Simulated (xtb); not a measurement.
Input for xtb:
```
$ xtb mol.xyz --gfn 0 --uhf 2 --json

# file mol.xyz
10

C     -0.58991066     1.27101035    -0.04360530
C      0.00000000     0.00000000     0.00000000
C      1.39621287    -0.12558987    -0.01342081
C     -0.80630221    -1.14542048     0.05702611
H     -1.65764415     1.38590246    -0.03410452
H      0.01229550     2.15913465    -0.08751715
H      1.86508911    -1.09120935     0.01943288
H      2.02915647     0.74092051    -0.05686552
H     -1.87738461    -1.06792530     0.06808427
H     -0.37151232    -2.12682297     0.09097004
```

Question: What does this run give for the total energy, partial charges in atom order?

Answer: 
- total energy = -11.651287 Ha
- partial charges in atom order = C1 -0.42, C2 0.28, C3 -0.42, C4 -0.42, H5 0.16, H6 0.16, H7 0.16, H8 0.16, H9 0.16, H10 0.16
